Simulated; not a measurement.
Am78.8+, configuration [He] 2s2 2p5.2 3s2 3p5 (fractional occupations, a model configuration).

Method: non-relativistic Kohn-Sham, r2SCAN, spin-unpolarised, spherical densities, point nucleus; meta-GGA in the generalised Kohn-Sham scheme; relativity is left out, which matters for an element this heavy; computed with a radial shooting solver on a logarithmic mesh with Libxc functionals.

Energy parts (hartree):
| part | energy |
|---|---|
| total | -19297.1765 |
| kinetic | 19296.3747 |
| electron-nucleus | -39912.4097 |
| Hartree | 1509.1500 |
| exchange-correlation | -190.2915 |

Orbitals (lengths in bohr, moments of r in powers of bohr):
orbital,occ.,eigenvalue (hartree),<1/r>
1s,2,-4220.394,94.46
2s,2,-945.2739,22.77
2p,5.2,-927.5175,22.73
3s,2,-391.9335,9.673
3p,5,-384.5719,9.622

The highest occupied level is 3p at -10464.7 eV. Virial ratio -V/T = 2.00004. The electron density at the nucleus is 6.193e+05 e/bohr^3. Summed over all electrons, <r^2> = 0.2026 bohr^2, which gives a Langevin (diamagnetic) susceptibility term of -0.16 x 10^-6 cm^3/mol. The density falls to 0.001 e/bohr^3 at r = 0.46 bohr.

Timing: the calculation behind this took 0.06 s (wall time) on one thread (processor not recorded).
